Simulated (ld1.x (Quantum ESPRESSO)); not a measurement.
## Pseudopotential generation for gold: PAW, BP86, scalar-relativistic.

Au (Z = 79), PAW, made with ld1.x (Quantum ESPRESSO) 7.5 (BP86, scalar-relativistic). Core [Xe] 4f14, reference 5d10 6s1 6p0. Waves: 6s (bound): rcut 1.75, rcutus 2.15 bohr; 6s channel at 4.05 Ry: rcut 1.75, rcutus 2.15 bohr; 6p (bound, empty): rcut 2.90, rcutus 3.35 bohr; 6p channel at 0.6 Ry: rcut 2.90, rcutus 3.35 bohr; 5d (bound): rcut 1.70, rcutus 2.10 bohr; 5d channel at 2.45 Ry: rcut 1.70, rcutus 2.10 bohr. Local part: all-electron potential smoothed inside 2.65 bohr (lloc = -2). Core correction: a·sin(br)/r model core, default radius (ld1.x builds one for every PAW set, though the input has nlcc=.false.). Augmentation charge: BESSEL, radius 1.70 bohr.

All-electron outer shells of the reference configuration (BP86, scalar-relativistic, ld1.x):

```tsv
shell	level (eV)	outermost node (bohr)	outermost maximum (bohr)
4f	-81.33	–	0.37
5p	-59.94	0.52	0.96
5d	-7.01	0.56	1.21
6s	-5.94	1.11	2.32
6p	-0.80	1.32	3.55
```

Q: Estimate the cutoffs (Ry, on a coarse ladder) from which the occupation-weighted sum of valence levels, in a spherical-Bessel basis at the reference potential, stays within 10 and 1 mRy of its value at 400 Ry.

A: 25 Ry and 45 Ry.

Q: What does a ghost test show?

A: Ghost state, extra bound levels that the all-electron valence spectrum of the same l lacks: s at -21.9 eV. A true bound ghost makes a file unfit for plane-wave use.

Q: Is the overlap operator S = 1 + Σ q|β⟩⟨β| positive definite (Bessel basis up to 400 Ry)?

A: Yes: its lowest eigenvalue is 0.15 (d channel).

Q: Which valence shell sets the plane-wave cutoff?

A: 5d: its level needs 25 Ry to come within 1 mRy, against 10 Ry for 6s.

Q: Tests: 5d10 6s0 6p0; 5d9 6s0 6p0; 5d8 6s0 6p0; 5d9 6s2 6p0; 5d10 6s0.5 6p0; 5d9 6s1 6p1; 5d9 6s1 6p0. Which has the largest error in its energy relative to the reference configuration, and how large is it?

A: 5d8 6s0 6p0, with -195 meV (all-electron minus pseudo) on +64.90 eV.

The calculation behind this took 6.3 s of wall time on one thread (processor not recorded).
